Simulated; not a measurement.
`[NH2][SnH2][CH2][SiH3]` + HCl → `[SiH3][CH2][SnH2][Cl]` + NH₃  (ligand exchange at the Sn–N bond)

Isolated molecules relaxed with PBE0-D4/def2-TZVP; ΔE leaves out vibrations. CBS: MP2 limit from def2 TZ/QZ plus the TZ coupled-cluster correction, frozen cores. This one scheme is used for every species. def2 core potentials past Kr. For Sn outer-core shells are correlated without core-valence functions, which leaves a few kJ/mol of doubt a bond. One conformer a species, not always the lowest.

| species | MP2/def2-TZVPP energy (Eh) |
| --- | --- |
| `[NH2][SnH2][CH2][SiH3]` | -600.74533 |
| HCl | -460.30264 |
| `[SiH3][CH2][SnH2][Cl]` | -1004.63054 |
| NH₃ | -56.45581 |

Q: Work out ΔE.

A: ΔE = (-1004.63054) + (-56.45581) − (-600.74533) − (-460.30264) = -0.03838 Eh = -100.8 kJ/mol. CCSD(T)/CBS gives -104.8 kJ/mol.

Largest T1 diagnostic among the species: 0.012.

In def2-TZVPP, CCSD(T) changes the Hartree–Fock value by +22.3 kJ/mol (the triples alone add +2.4 kJ/mol) and MP2 changes it by +19.7 kJ/mol. From PBE to PBE0 (25 % exact exchange), in def2-TZVPP and without D4, ΔE moves by −4.1 kJ/mol.

Wall-clock times of runs on species here (2 to 13 atoms): PBE0-D4/def2-TZVPP single point (4 runs), 0.2 to 4.2 s each; CCSD(T)/def2-TZVPP single point (4 runs), 0.25 s to 6 min each. They ran on 2 to 4 threads of various AMD EPYC and Arm Neoverse processors (where recorded). Some hosts were shared, and the program was a development build.
